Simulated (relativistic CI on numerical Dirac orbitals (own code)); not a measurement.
Np⁸³⁺: computed level list

Calculated at this level of theory: Dirac-Coulomb-Breit CI, separate exchange-only KLI orbitals for each configuration, model QED, unscaled Slater integrals (own radial code, finite nucleus).

CI space (outside the closed core 1s2): 2s2 2p6, 2s2 2p5 3s, 2s2 2p5 3p, 2s2 2p5 3d, 2s 2p6 3s, 2s 2p6 3p, 2s 2p6 3d, 2s2 2p5 4s, 2s2 2p5 4p, 2s2 2p5 4d, 2s2 2p5 4f, 2s2 2p4 3s2, 2s2 2p4 3s 3p, 2s2 2p5 5s, 2s2 2p4 3s 3d, 2s2 2p5 5p, 2s2 2p4 3p2, 2s2 2p5 5d, 2s2 2p5 5f, 2s2 2p5 5g, 2s 2p6 4s, 2s2 2p4 3p 3d, 2s 2p6 4p, 2s 2p5 3s2, 2s2 2p4 3d2, 2s 2p6 4d, 2s 2p6 4f, 2s 2p5 3s 3p, 2s 2p5 3s 3d, 2s 2p5 3p2, 2s 2p6 5s, 2s 2p5 3p 3d, 2s 2p6 5p, 2s 2p6 5d, 2s 2p6 5f, 2s 2p6 5g. Levels of other configurations are missing.

```csv
No.,Configuration,Term,J,E (Ry),%,Next component (%),Landé g
41,2s 2p6 3d,3D,1,1437.00,94,3 2s2 2p5 4p 1P,0.529
42,2s 2p6 3d,3D,2,1437.47,61,33 1D,1.080
43,2s2 2p5 4p,1S,0,1438.42,66,34 3P,
44,2s2 2p5 4d,3P°,0,1441.90,100,,
45,2s2 2p5 4d,3F°,3,1442.14,53,40 1F°,1.032
46,2s2 2p5 4d,3P°,1,1442.23,59,37 3D°,1.074
47,2s2 2p5 4d,3D°,2,1442.50,54,19 1D°,1.036
48,2s2 2p5 4d,3F°,4,1449.90,100,,1.221
49,2s2 2p5 4d,1D°,2,1450.20,47,42 3P°,1.191
50,2s2 2p5 4d,3D°,3,1450.55,71,27 1F°,1.213
51,2s2 2p5 4d,1P°,1,1451.51,62,25 3P°,1.079
52,2s2 2p5 4f,3G,4,1453.16,53,44 1G,1.005
53,2s2 2p5 4f,3D,1,1453.39,99,1 2s 2p6 3d 3D,0.520
54,2s2 2p5 4f,3F,3,1453.42,51,20 3G,1.005
55,2s2 2p5 4f,3F,2,1453.44,46,46 3D,0.907
56,2s 2p6 3d,3D,3,1454.75,72,18 2s2 2p5 4f 1F,1.225
57,2s 2p6 3d,1D,2,1455.45,33,32 2s2 2p5 4f 1D,1.019
58,2s2 2p5 4f,3G,5,1456.70,100,,1.175
59,2s2 2p5 4f,3F,4,1457.06,72,23 1G,1.161
60,2s2 2p5 4f,3D,3,1457.63,32,31 1F,1.174
61,2s 2p6 3d,1D,2,1458.21,29,29 2s2 2p5 4f 1D,1.061
62,2s2 2p5 5s,3P°,2,1584.90,100,,1.455
63,2s2 2p5 5s,1P°,1,1585.04,67,33 3P°,1.098
64,2s2 2p5 5p,3D,2,1588.16,50,33 1D,1.121
65,2s2 2p5 5p,3P,1,1588.17,50,30 3S,1.438
66,2s2 2p5 5p,3D,3,1605.63,100,,1.301
67,2s2 2p5 5p,1P,1,1605.65,56,36 3S,1.295
68,2s2 2p5 5p,3P,2,1605.88,67,33 1D,1.301
69,2s2 2p5 5p,1S,0,1606.76,66,34 3P,
70,2s2 2p5 5d,3P°,0,1608.56,100,,
```

Energies count from the lowest computed level; ° marks odd parity.

The mean weight of the leading LS term, summed over parents, in these 30 levels is 67 %, and that of the leading jj configuration (from the same eigenvectors) 94 %, so the LS labels are nominal.

At this charge energies of transitions that change n are usually good to better than 1 %, and those within a shell (Δn = 0) to a few per cent.

LS names give the leading component of a level, which can be under half, so a name can repeat, a term be missing and a line seem to break the LS rules.

Cost: the calculation behind this took 4.1 s on one thread (processor not recorded).
